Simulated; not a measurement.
Reactions of CH₆BFGe, SMILES `[BH2][GeH]([CH3])[F]`.

Isolated molecules relaxed with PBE0-D4/def2-TZVP; ΔE leaves out vibrations. CCSD(T)/CBS is the MP2 limit (def2-TZVPP, def2-QZVPP) plus CCSD(T) − MP2 in def2-TZVPP, frozen cores. This one scheme is used for every species. DFT in def2-TZVPP. B3LYP here is the variant with VWN-RPA as its local correlation; programs differ in this. For Ga, Ge, Se outer-core shells are correlated without core-valence functions, which leaves a few kJ/mol of doubt a bond. Scalar relativity is left out up to krypton. One conformer a species, not always the lowest.

```json
{"reaction": "`[BH2][GeH]([CH3])[F]` + `NCCN` → `BNCCN` + `[CH3][GeH2][F]`", "CCSD(T)/CBS(def2) (eV)": "-1.81"}
{"reaction": "`[BH2][GeH]([CH3])[F]` + `[Cl][AlH][GeH3]` → `[CH3][GeH2][AlH][Cl]` + `[BH2][GeH2][F]`", "CCSD(T)/CBS(def2) (eV)": "?"}
{"reaction": "`[BH2][GeH]([CH3])[F]` + `CNBN` → `BNBNC` + `[CH3][GeH2][F]`", "CCSD(T)/CBS(def2) (eV)": "?"}
{"reaction": "`[BH2][GeH]([CH3])[F]` + H–F → `[CH3][GeH]([F])[F]` + BH₃", "CCSD(T)/CBS(def2) (eV)": "?"}
{"reaction": "`[BH2][GeH]([CH3])[F]` + `[OH][AlH][OH]` → `B[O][AlH][OH]` + `[CH3][GeH2][F]`", "CCSD(T)/CBS(def2) (eV)": "-1.59"}
{"reaction": "`[BH2][GeH]([CH3])[F]` + H₂Se → `[CH3][GeH]([F])[SeH]` + BH₃", "CCSD(T)/CBS(def2) (eV)": "-0.78"}
{"reaction": "`[BH2][GeH]([CH3])[F]` + `C[SiH2]S[SiH3]` → `BC[SiH2]S[SiH3]` + `[CH3][GeH2][F]`", "CCSD(T)/CBS(def2) (eV)": "-0.31"}
{"reaction": "`[BH2][GeH]([CH3])[F]` + `C[SiH2][SiH2]S` → `BS[SiH2][SiH2]C` + `[CH3][GeH2][F]`", "CCSD(T)/CBS(def2) (eV)": "-1.11"}
{"reaction": "`[BH2][GeH]([CH3])[F]` + `CC([SiH3])=S` → `C[SiH2]C(C)=S` + `[BH2][GeH2][F]`", "CCSD(T)/CBS(def2) (eV)": "-0.10"}
{"reaction": "`[BH2][GeH]([CH3])[F]` + `[SH][GaH][Cl]` → `B[S][GaH][Cl]` + `[CH3][GeH2][F]`", "CCSD(T)/CBS(def2) (eV)": "-1.03"}
```

(1) Fill in the missing values. (An estimate is asked.)

Largest T1 diagnostic: 0.016, for `CC([SiH3])=S`.

## Answers

(1) Computed: `[BH2][GeH]([CH3])[F]` + `[Cl][AlH][GeH3]` → `[CH3][GeH2][AlH][Cl]` + `[BH2][GeH2][F]`: +0.13 eV; `[BH2][GeH]([CH3])[F]` + `CNBN` → `BNBNC` + `[CH3][GeH2][F]`: -1.39 eV; `[BH2][GeH]([CH3])[F]` + H–F → `[CH3][GeH]([F])[F]` + BH₃: -0.85 eV.

Wall-clock times of runs on species here (2 to 14 atoms): PBE0-D4/def2-TZVPP single point (24 runs), 0.15 to 7 s each on 2 to 4 threads; PBE0-D4/def2-TZVP relaxation (24 runs), 0.76 s to 1.8 min each on 2 to 4 threads; MP2/def2-QZVPP single point (19 runs), 7.5 to 49 s each on 2 to 4 threads; CCSD(T)/def2-TZVPP single point (24 runs), 0.25 s to 17 min each on 2 to 4 threads, plus one NVIDIA H100 GPU for one of the runs. They ran on various AMD EPYC, Arm Neoverse and Intel Xeon processors (where recorded). Some hosts and some GPUs were shared, so the times are rough. The program was a development build.
